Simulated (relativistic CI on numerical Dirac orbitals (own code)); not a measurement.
Radial Dirac CI calculation of Pu²⁺.

Command:

```sh
python run_levels.py task.json out
```

Input:

```
atom Pu  Z=94  charge=2  electrons=92
nucleus A=244  rms_radius_fm=5.8948
hamiltonian dirac-coulomb  breit=on  qed=on  c_scale=1
orbitals kli  potential=per-configuration
slater_scale 1
correlation none
mixing on
grid step=0.0125 r_max=86.5
scf mixing=0.4 start=green max_iterations=150 tolerance=2e-08 node_fill=0.05
configurations
  [Rn] 5f6
end
```

Output:

```
SCF 1: [Rn] 5f6
 iter      energy (Ha)   residual   last orbital (Ha)
    1    -29607.865805   2.97e+00     -2.47550
    2    -29651.347576   1.05e+00     -1.54582
    3    -29654.663383   4.00e-01     -1.40805
    4    -29655.138172   1.74e-01     -1.48875
    5    -29655.212634   8.51e-02     -1.45504
    6    -29655.223933   1.62e-02     -1.41244
    7    -29655.225931   9.59e-03     -1.41572
    8    -29655.228551   1.21e-03     -1.42123
    9    -29655.228414   4.32e-04     -1.42083
   10    -29655.228333   7.95e-06     -1.42061
   11    -29655.228334   4.17e-07     -1.42062
   12    -29655.228334   1.00e-07     -1.42062
   13    -29655.228334   2.08e-08     -1.42062
   14    -29655.228334   2.10e-09     -1.42062
orbital energies (Ha): 5p3/2 -8.2424  5d3/2 -4.7346  5d5/2 -4.3961  6s -2.4726  6p1/2 -1.7837  6p3/2 -1.4206  5f5/2 -0.7681  5f7/2 -0.7313
configuration averages (Ha): Dirac-Coulomb, Breit, QED
  5f6                         -29655.228334   40.656739   28.741164
levels: no., configuration, term, J, E (cm-1), weight
   1 5f6                    7F   0                0.0  0.69
   2 5f6                    7F   1             1267.3  0.79
   3 5f6                    7F   2             2880.0  0.87
   4 5f6                    7F   3             4548.1  0.91
   5 5f6                    7F   4             6173.1  0.92
   6 5f6                    7F   5             7702.5  0.90
   7 5f6                    7F   6             9061.2  0.83
   8 5f6                    5D   0            11842.4  0.38
   9 5f6                    5D   1            15363.8  0.64
  10 5f6                    5L   6            18978.7  0.59
  11 5f6                    5D   2            19149.7  0.80
  12 5f6                    5L   7            21671.6  0.78
  13 5f6                    5G   2            21923.7  0.69
  14 5f6                    5G   3            22403.4  0.47
lowest total energy -29586.081974 Ha
end: converged
```

With so few configurations and no correlation, terms lie too far apart (by 10 to 50 % or more near neutrality), their order can be wrong, and levels of other configurations are missing. Terms and fine structure of an open d or f shell near neutrality can be off by tens of per cent either way.
